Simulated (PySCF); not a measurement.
# Correlation energy of Am⁸³⁺ (americium, charge +83)

Starting occupation: [Ne] 3s2. All numbers are calculated (PySCF 2.14, X2C-1e with screened-nucleus spin-orbit coupling, Gaussian nucleus, in an even-tempered Gaussian basis (17 s from 12 bohr⁻², ratio 2.6; 15 p from 16 bohr⁻², ratio 2.6; 6 d from 17 bohr⁻², ratio 2.8; 4 f from 220 bohr⁻², ratio 2.8)). Frozen: 1s2; 10 electrons correlated; the 50 highest virtual spinors left out.

MP2 pair energies summed by pair of shells (mhartree):

| pair | energy | share (%) |
| --- | --- | --- |
| 3s1/2-3s1/2 | -120.22 | 22.1 |
| 2p1/2-2p3/2 | -111.63 | 20.5 |
| 2p3/2-2p3/2 | -103.69 | 19.1 |
| 2p3/2-3s1/2 | -56.15 | 10.3 |
| 2p3/2-2s1/2 | -48.20 | 8.9 |
| 2p1/2-2s1/2 | -29.12 | 5.4 |
| 2p1/2-2p1/2 | -27.77 | 5.1 |
| 2p1/2-3s1/2 | -21.96 | 4.0 |
| 2s1/2-2s1/2 | -13.97 | 2.6 |
| 2s1/2-3s1/2 | -11.29 | 2.1 |

Total MP2 correlation energy: -544.01 mhartree.

The virtual space was cut to 56 spinors, which keep -472.79 of the -544.01 mhartree of MP2 correlation.

```json
{"level": "CCSD", "correlation energy (mhartree)": "-509.75"}
```

Diagnostics: T1 = 5.2e-05, largest double amplitude 0.074.

Q: Is a single reference adequate?

A: Mostly. T1 lies below 0.03, but a double amplitude of this size points to a near-degeneracy that CCSD handles and MP2 describes poorly.

The coupled-cluster values are those of the cut space; adding the MP2 remainder, -71.22 mhartree, estimates the full space.

At this charge the one-electron X2C treatment keeps the bare 1/r₁₂, with no two-electron picture change or Breit term. The effect here is smaller than on the frozen 1s shell.
